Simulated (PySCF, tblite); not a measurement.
C₆H₈F₃P.
SMILES: `C(CP1CC=CC1)(F)(F)F`

Jobs on this species (18 atoms, 86 electrons) with PySCF (density fitting) and tblite. Hardware of each: an Arm Neoverse V2 with one thread, shared host. Other jobs ran on the host; a repeat could differ by tens of per cent or more.

```
                level and settings                                                                           work  basis functions  SCF cycles  wall time
                          GFN2-xTB                                                  Hessian by finite differences                –           –          –
    PBE0/pcSseg-1, IEF-PCM benzene                shieldings, ring-centre shieldings, charges and field gradients              217           ?          ?
PBE0-D3(BJ)/def2-SVP, grid level 1                   geometry optimisation from a GFN2-xTB start shaken at random              184          61    2.8 min
                          GFN2-xTB                                                              L-BFGS relaxation                –           –          –
      PBE0/pcSseg-1, IEF-PCM water                                             shieldings, ring-centre shieldings              217          13       40 s
               CAM-B3LYP/def2-SVPD  10 singlets by full TDDFT, 4 Tamm–Dancoff triplets, polarisability, ΔSCF ions              277          13    5.5 min
                     PBE0/pcSseg-1                shieldings, ring-centre shieldings, charges and field gradients              217          14       44 s
```

Q: Fill in the missing figures.

A: 
- PBE0/pcSseg-1, IEF-PCM benzene; shieldings, ring-centre shieldings, charges and field gradients: 42 s, 13 SCF cycles
